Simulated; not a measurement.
No IV, configuration [Rn] 5f13. Method: scalar-relativistic Kohn-Sham, PBEsol, spin-polarised, spherical densities, finite nucleus; open shells are filled with parallel spins first (spin-orbit coupling, left out, can overturn this in heavy ions); Fermi nuclear charge, rms radius 5.9 fm (estimated from 0.836 A^(1/3) + 0.57 fm); computed with a radial shooting solver on a logarithmic mesh with Libxc functionals.

Local quantities along the radius. ELF = 1/(1 + alpha^2) is the electron localisation function; alpha = (tau - tau_W)/tau_unif compares the Pauli kinetic energy density with that of the uniform gas (summed over spins); 4 pi r^2 rho is in e/bohr; r v_xc is r times the local exchange-correlation potential of spin up (hartree bohr); -r V(r) is the screened charge that the Kohn-Sham potential of spin up presents (atomic units). tau is taken from the large components.

| r (bohr) | ELF | alpha | 4 pi r^2 rho | r v_xc | -r V(r) |
|---|---|---|---|---|---|
| 0.001252 | 0.999 | 0.02262 | 49.82 | -0.1932 | 101.1 |
| 0.00171 | 0.999 | 0.02917 | 68.85 | -0.2304 | 100.7 |
| 0.002336 | 0.998 | 0.04004 | 91.75 | -0.2747 | 100.2 |
| 0.003192 | 0.996 | 0.05954 | 116.4 | -0.3247 | 99.54 |
| 0.004326 | 0.991 | 0.09669 | 138.1 | -0.3761 | 98.70 |
| 0.005909 | 0.969 | 0.1796 | 151.5 | -0.4264 | 97.57 |
| 0.008073 | 0.875 | 0.3779 | 151.1 | -0.4676 | 96.09 |
| 0.01103 | 0.595 | 0.8255 | 139.3 | -0.4964 | 94.19 |
| 0.01507 | 0.348 | 1.370 | 132.2 | -0.5268 | 91.75 |
| 0.02058 | 0.424 | 1.165 | 150.6 | -0.6149 | 88.71 |
| 0.02812 | 0.681 | 0.6838 | 190.2 | -0.7585 | 84.93 |
| 0.03842 | 0.735 | 0.6011 | 206.1 | -0.8657 | 80.28 |
| 0.05249 | 0.476 | 1.049 | 176.6 | -0.8917 | 74.70 |
| 0.0717 | 0.382 | 1.271 | 168.6 | -0.9635 | 68.19 |
| 0.09796 | 0.669 | 0.7035 | 201.9 | -1.178 | 60.81 |
| 0.1338 | 0.571 | 0.8675 | 171.1 | -1.225 | 52.69 |
| 0.1814 | 0.336 | 1.406 | 132.1 | -1.213 | 44.32 |
| 0.2478 | 0.679 | 0.6872 | 153.2 | -1.476 | 35.75 |
| 0.3385 | 0.565 | 0.8766 | 103.1 | -1.424 | 27.75 |
| 0.4625 | 0.318 | 1.466 | 56.49 | -1.268 | 20.69 |
| 0.6318 | 0.639 | 0.7517 | 53.95 | -1.456 | 14.63 |
| 0.8631 | 0.503 | 0.9939 | 35.11 | -1.406 | 9.775 |
| 1.179 | 0.482 | 1.036 | 19.39 | -1.304 | 6.572 |
| 1.611 | 0.519 | 0.9635 | 8.911 | -1.145 | 4.800 |
| 2.201 | 0.267 | 1.658 | 2.286 | -0.7939 | 3.901 |
| 3.007 | 0.026 | 6.128 | 0.2548 | -0.4730 | 3.481 |
| 4.107 | 0.000 | 54.62 | 0.009842 | -0.2504 | 3.251 |

On this mesh the ELF has minima near r = 0.018, 0.061, 0.18, 0.46, 1.0 bohr, which separate the shells, and maxima near 0.033 (0.74), 0.11 (0.69), 0.29 (0.70), 0.63 (0.64), 1.4 (0.52).

Time and hardware: the calculation behind this took 0.48 s (wall time) on one thread of Arm Neoverse N1. The host was shared with other jobs, which can slow a run.
